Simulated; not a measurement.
A set of 12 reactions (group exchange), with CCSD(T)/CBS values in kJ/mol:

```json
{"reaction": "`O=C([SeH])O[SiH3]` + `[CH3][SnH3]` → `[CH3][SnH2][SeH]` + `O=CO[SiH3]`", "ΔE": "-113.3"}
{"reaction": "`[CH3][SnH2][SeH]` + `N[SiH2][SiH3]` → `N[SiH2][SiH2][SeH]` + `[CH3][SnH3]`", "ΔE": "20.5"}
{"reaction": "`CCC(C)(CC)CC` + `CCC(C)C` → `CCCC(C)CC` + `CCC(C)CC`", "ΔE": "7.5"}
{"reaction": "`NB([SiH3])CF` + `C=C` → `C=CB(N)[SiH3]` + `CF`", "ΔE": "-3.9"}
{"reaction": "`O=C([SeH])O[SiH3]` + `C[O][GeH]([F])[Cl]` → `C[O][Ge]([F])([Cl])[SeH]` + `O=CO[SiH3]`", "ΔE": "-89.9"}
{"reaction": "`BCCBO` + `NC[SiH3]` → `B[SiH2]CN` + `CCBO`", "ΔE": "22.3"}
{"reaction": "`O=CC[SiH3]` + `[NH2][AlH][SiH3]` → `[NH2][Al]([SiH3])[CH2][SiH3]` + `C=O`", "ΔE": "-27.2"}
{"reaction": "`BOC(F)Cl` + `C#CN` → `BC#CN` + `OC(F)Cl`", "ΔE": "41.7"}
{"reaction": "`NC(F)(F)[SiH3]` + `N[SiH](O)[SnH3]` → `N[SiH]([SiH3])[SnH3]` + `NC(O)(F)F`", "ΔE": "79.7"}
{"reaction": "`[OH][Zr]([F])([F])[F]` + CH₄ → `[CH3][Zr]([OH])([F])[F]` + H–F", "ΔE": "219.2"}
{"reaction": "`[AlH2][B]([SiH3])[SiH3]` + SiH₄ → `[SiH3]B([SiH3])[SiH3]` + `[AlH3]`", "ΔE": "6.4"}
{"reaction": "`N[SiH2]C(O)F` + `BN` → `NB[SiH2]N` + `OCF`", "ΔE": "11.0"}
```

Gas-phase electronic energies from the program, PBE0-D4/def2-TZVP geometries. CCSD(T)/CBS is the MP2 limit (def2-TZVPP, def2-QZVPP) plus CCSD(T) − MP2 in def2-TZVPP, frozen cores. This one scheme is used for every species. DFT in def2-TZVPP. B3LYP here is the variant with VWN-RPA as its local correlation; programs differ in this. def2 core potentials past Kr. For Ge, Se, Sn, Zr outer-core shells are correlated without core-valence functions, which leaves a few kJ/mol of doubt a bond. Scalar relativity is left out up to krypton. Each species was taken in one conformer, which may not be the lowest.

(1) Give the mean, mean absolute and largest difference (level minus CCSD(T)/CBS, kJ/mol) for: r2SCAN-D4, B3LYP-D4, ωB97M-V, B2PLYP, r2SCAN, PBE0, B3LYP, HF/def2-TZVPP, SCS-MP2/def2-TZVPP, CCSD(T)/def2-TZVPP, HF/def2-QZVPP, MP2/def2-QZVPP, SCS-MP2/def2-QZVPP, CCSD/CBS(def2). (Best estimate.)

The largest T1 diagnostic in the set is 0.017, for `[OH][Zr]([F])([F])[F]` (customary mark 0.02).

CCSD(T)/CBS is a level of theory with its own doubt, and the functionals carry their triple-zeta basis error, so these figures describe this set and don't rank the functionals.

## Answers

(1) The calculation gave: 
```
             level  mean  mean absolute  largest
         r2SCAN-D4   0.4            7.7    -26.2
          B3LYP-D4   0.9            5.4    -16.6
           ωB97M-V   2.2            4.8     10.5
            B2PLYP   1.9            4.9     15.9
            r2SCAN   0.5            8.1    -26.5
              PBE0  -2.8            8.3    -23.1
             B3LYP   1.3            7.2    -18.3
     HF/def2-TZVPP  -0.2            7.9     23.0
SCS-MP2/def2-TZVPP   2.2            3.4      9.1
CCSD(T)/def2-TZVPP   0.4            3.2     12.3
     HF/def2-QZVPP   0.3            8.0     23.9
    MP2/def2-QZVPP   1.4            2.9      6.6
SCS-MP2/def2-QZVPP   2.2            3.0      8.2
    CCSD/CBS(def2)  -0.3            1.5     -3.8
```

Wall times of runs on species here (2 to 26 atoms): PBE0-D4/def2-TZVPP single point (44 runs), 0.15 to 21 s each on 2 to 6 threads, plus one NVIDIA H100 GPU for 6 of the runs; B3LYP-D4/def2-TZVPP single point (44 runs), 0.25 to 16 s each on 2 to 6 threads, plus one NVIDIA H100 GPU for 6 of the runs; wB97M-V/def2-TZVPP single point (44 runs), 0.55 to 21 s each on 2 to 6 threads, plus one NVIDIA H100 GPU for 6 of the runs; CCSD(T)/def2-QZVPP single point (10 runs), 0.75 s to 2.9 min each on 2 threads, plus one NVIDIA H100 GPU for 2 of the runs; PBE0-D4/def2-TZVP relaxation (43 runs), 0.76 s to 1.8 min each on 2 to 6 threads, plus one NVIDIA H100 GPU for 7 of the runs; PBE0-D4/def2-TZVP vibrational analysis (29 runs), 1.2 s to 4 min each on 2 to 4 threads, plus one NVIDIA H100 GPU for one of the runs. They ran on various AMD EPYC, Arm Neoverse and Intel Xeon processors (where recorded). Some hosts and some GPUs were shared with other jobs. The program was a development build.
